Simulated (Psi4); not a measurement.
CHO (SMILES [CH-]=O), charge -1, singlet, at the geometry of formaldehyde with one H removed, not relaxed for the anion (a gas-phase anion, which may not be bound at this level).

The Psi4 input:
```
memory 2 GB

molecule {
-1 1
O     0.00000000    0.31146300    1.00926000
C     0.00000000    0.31146300   -0.21085500
H     0.00000000   -0.62292700   -0.79840500
}

set {
  basis sto-3g
  freeze_core true
}

energy('mp2')
print_variables()
```

### Question
What does this run give for the nuclear repulsion energy, number of basis functions?

### Answer

```json
{
 "nuclear_repulsion_energy": "25.7751 Eh",
 "number_of_basis_functions": "11"
}
```

The nuclear repulsion energy follows from the nuclear charges and the geometry alone, so it depends neither on the basis nor on whether the anion is bound.
